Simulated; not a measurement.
Total energies of Fe(PH3)2(CO)3 (C₃H₆FeO₃P₂) from the program at PBE0-D4/def2-TZVP, gas phase (1 Eh = 27.2114 eV = 2625.5 kJ/mol). The reference geometry is relaxed at r2SCAN-D4/def2-SVP.

```csv
atom,x (Å),y (Å),z (Å)
Fe1,0.001,0.003,0.002
P2,-1.928,-0.587,0.806
H3,-2.367,-0.050,2.049
H4,-2.180,-1.958,1.090
H5,-3.110,-0.327,0.057
P6,1.928,0.588,-0.813
H7,2.966,-0.379,-0.923
H8,2.683,1.609,-0.172
H9,2.002,1.099,-2.139
C10,0.786,-0.514,1.498
O11,1.302,-0.855,2.482
C12,-0.575,1.666,-0.158
O13,-0.956,2.759,-0.262
C14,-0.207,-1.146,-1.324
O15,-0.344,-1.907,-2.192
```

| state | geometry | energy (Eh) |
| --- | --- | --- |
| charge 0 singlet | reference | -2289.39481 |
| charge 1 doublet | reference | -2289.12174 |
| charge 0 triplet | relaxed at r2SCAN-D4/def2-SVP | -2289.35092 |
| free Fe atom (quintet) | – | -1263.43543 |
| free P atom (quartet) | – | -341.13505 |
| free H atom (doublet) | – | -0.50104 |
| free C atom (triplet) | – | -37.80537 |
| free O atom (triplet) | – | -75.01860 |

Question: Work out the vertical ionisation energy to the doublet.

Answer: E(charge 1 doublet) − E(charge 0 singlet) = -2289.12174 − (-2289.39481) = 0.27307 Eh = 7.43 eV. For comparison, −ε of the highest occupied level is 6.22 eV at this level, 1.21 eV less.

Question: Which of the charge 0 states is lowest, and how far above it are the others?

Answer: The singlet. triplet: -2289.35092 − (-2289.39481) = 0.04389 Eh = 115.2 kJ/mol.

Question: What is the binding energy per atom against free atoms?

Answer: Atoms: 1 × (-1263.43543) + 2 × (-341.13505) + 6 × (-0.50104) + 3 × (-37.80537) + 3 × (-75.01860) = -2287.18368 Eh. Binding: -2287.18368 − (-2289.39481) = 2.21113 Eh = 60.17 eV, or 4.01 eV for each of 15 atoms (no zero-point energy, no counterpoise term).

Run times: 3 timed runs behind this (PBE0-D4/def2-TZVP single point; inputs of 15 atoms) took 25 s to 2.6 min of wall time each, on 4 threads of Arm Neoverse N1. Launch command: `dft run in.yaml --threads 4 --pin off --events-out ev --progress --plain --max-ram 8704MiB`. The hosts were shared, and the program was a development build.
